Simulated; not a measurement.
Values are calculated unless marked as measured or tabulated.
Task: Species: Pa3+. Configuration: [Rn] 5f2. Level of theory: Dirac Kohn-Sham, PBEsol, spin-unpolarised, spherical densities, point nucleus; open shells are shared between the two j in proportion to 2j + 1; speed of light set to 685.18 atomic units (5 times the physical value, a model run) (a radial shooting solver on a logarithmic mesh with Libxc functionals). Some entries of the table are withheld. Estimate them.

orbital,occ.,eigenvalue (eV),<1/r> (bohr^-1)
1s1/2,2,-98638.70,91.23
2s1/2,2,-17122.38,21.66
2p1/2,2,-16558.78,21.71
2p3/2,4,-16452.40,21.52
3s1/2,2,-4311.189,8.498
3p1/2,2,-4036.693,8.461
3p3/2,4,-4012.719,8.410
3d3/2,4,-3502.037,8.359
3d5/2,6,-3495.443,8.343
4s1/2,2,(1),(2)
4p1/2,2,-967.7329,3.752
4p3/2,4,-961.6005,3.734
4d3/2,4,(3),(4)
4d5/2,6,(5),(6)
4f5/2,6,-404.3604,3.331
4f7/2,8,-403.9244,3.328
5s1/2,2,-254.0729,1.764
5p1/2,2,(7),1.673
5p3/2,4,(8),1.666
5d3/2,4,-121.2555,1.462
5d5/2,6,-120.9626,1.460
6s1/2,2,-56.6142,0.7608
6p1/2,2,(9),0.6796
6p3/2,4,(10),0.6767
5f5/2,0.857143,-29.8071,0.9781
5f7/2,1.14286,-29.7686,0.9772

Result: 
(1) 4s1/2 eigenvalue (eV): -1093.649
(2) 4s1/2 <1/r> (bohr^-1): 3.830
(3) 4d3/2 eigenvalue (eV): -728.1015
(4) 4d3/2 <1/r> (bohr^-1): 3.580
(5) 4d5/2 eigenvalue (eV): -726.5691
(6) 4d5/2 <1/r> (bohr^-1): 3.575
(7) 5p1/2 eigenvalue (eV): -205.9208
(8) 5p3/2 eigenvalue (eV): -204.4869
(9) 6p1/2 eigenvalue (eV): -42.9678
(10) 6p3/2 eigenvalue (eV): -42.7258

The run behind this took 0.22 s of wall time on one thread (processor not recorded).
